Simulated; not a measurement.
Which method gave which barrier?

Saddle point of CH$_{6}$BCl$_{2}$N, closed shell (CH₃BCl₂ ([CH3][B]([Cl])[Cl]) + NH₃ → BNH₂Cl₂ ([NH2][B]([Cl])[Cl]) + CH₄; bonds formed: C2–H5; dative contacts that become bonds: B1–N6; bonds broken: B1–C2, H5–N6), PBE0-D4/def2-TZVP structure:

B1  (-0.372, -0.617, 0.009)
C2  (1.074, 0.313, -0.645)
Cl3  (-1.398, -1.012, -1.431)
Cl4  (0.319, -2.011, 0.938)
H5  (0.123, 0.714, 0.207)
N6  (-1.018, 0.445, 0.923)
H7  (0.900, 1.132, -1.347)
H8  (1.900, 0.536, 0.035)
H9  (1.368, -0.555, -1.232)
H10  (-0.979, 0.259, 1.914)
H11  (-1.917, 0.795, 0.628)
(Å)

Basis: def2-TZVPP, with def2-QZVPP for the basis limit; cores frozen in the correlated methods. B3LYP uses VWN-RPA correlation. Extrapolation: Hartree–Fock as exp(−7.88 √X), correlation as X^−2.97. Four methods, as single points on the PBE0-D4 structures, gave these electronic barriers from the start structure: 200.1, 212.0, 219.9, 267.6 kJ/mol.

Question: The methods were, in alphabetical order, B3LYP-D4, BLYP-D4, CCSD(T), HF. Which gave which? (Judge from chemistry; the calculation decides.)

Answer: The calculation gives: BLYP-D4 200.1; B3LYP-D4 212.0; CCSD(T) 219.9; HF 267.6 kJ/mol. For comparison, CCSD(T) at an estimated basis limit (MP2 extrapolated from triple and quadruple zeta, plus CCSD(T) − MP2 in triple zeta) gives 219.5 kJ/mol.

No T1 diagnostic of these runs exceeds 0.010. The end structure is not quite a true minimum (one mode of 35i cm⁻¹).

The step is the kind of exchange with an N–H group that builds nitride films in atomic layer and chemical vapour deposition.

Labels in which every atom is bracketed show which atoms are joined, not bond orders.

For scale, one of the runs: CCSD(T)/def2-TZVPP, 261 basis functions, launched by `dft run in.yaml --threads 8 --pin off --events-out ev --progress --plain --max-ram 19148MiB`. The run took 63 s on 8 CPU threads of an Intel Xeon Platinum 8375C (shared host), with 6.2 GiB of host memory at its peak.
